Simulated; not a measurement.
`CB(Cl)Cl` + H₂Se → `CB(Cl)[SeH]` + HCl at 400 K and 1 bar (ligand exchange at a B–Cl bond).

Program: an electronic-structure code. Geometries: PBE0-D4/def2-TZVP. ΔE: electronic, gas phase. CBS: MP2 limit from def2 TZ/QZ plus the TZ coupled-cluster correction, frozen cores. This one scheme is used for every species. For Se outer-core shells are correlated without core-valence functions, which leaves a few kJ/mol of doubt a bond. Scalar relativity is left out up to krypton. One conformer a species, not always the lowest.

| species | CCSD(T)/CBS energy (Eh) | H − E (kJ/mol) | S (J/(mol·K)) |
| --- | --- | --- | --- |
| `CB(Cl)Cl` | -984.30310 | 137.6 | 343.7 |
| H₂Se | -2401.89790 | 49.4 | 229.5 |
| `CB(Cl)[SeH]` | -2925.81492 | 160.3 | 362.3 |
| HCl | -460.38127 | 29.6 | 195.4 |

H − E and S are ideal-gas, rigid-rotor, harmonic terms from PBE0-D4/def2-TZVP, for one conformer and one mirror image of each species. 1 Eh = 2625.50 kJ/mol, R = 8.31446 J/(mol·K).

**Question.** By hand: ΔE, ΔH, ΔS and ΔG.

**Answer.** ΔE = (-2925.81492) + (-460.38127) − (-984.30310) − (-2401.89790) = 0.00481 Eh = 12.6 kJ/mol. Δ(H − E) = 160.3 + 29.6 − 137.6 − 49.4 = 2.9, so ΔH = 15.5 kJ/mol. ΔS = 362.3 + 195.4 − 343.7 − 229.5 = -15.5 J/(mol·K). ΔG = 15.5 − 400 × (-15.5)/1000 = 21.7 kJ/mol.

**Question.** By hand: the equilibrium constant, and the temperature at which ΔG would vanish if ΔH and ΔS stayed fixed.

**Answer.** log₁₀ K = −ΔG/(RT ln 10) = -2.8. ΔH and −TΔS have one sign here, so there is no such temperature.

TΔS isn't small against ΔH here. A doubt of 5 kJ/mol in ΔE shifts log₁₀ K by 0.7 here. Other conformers and mirror images would add mixing entropy, several J/(mol·K) or more a flexible species. Modes under 60 cm⁻¹, often nearly free rotors, make the harmonic entropy too high. These are equilibria of isolated gas molecules and say nothing of rates. Largest T1 diagnostic: 0.011 (customary marks: 0.02 for closed shells, 0.045 for open ones).

Wall times of runs on species here (2 to 8 atoms): PBE0-D4/def2-TZVP relaxation (4 runs), 0.65 to 51 s each; PBE0-D4/def2-TZVP vibrational analysis (4 runs), 1.5 to 99 s each. They ran on 2 to 4 threads of AMD EPYC 7R13 or Arm Neoverse V1 (where recorded). Some hosts were shared, so the times are rough. The program was a development build.
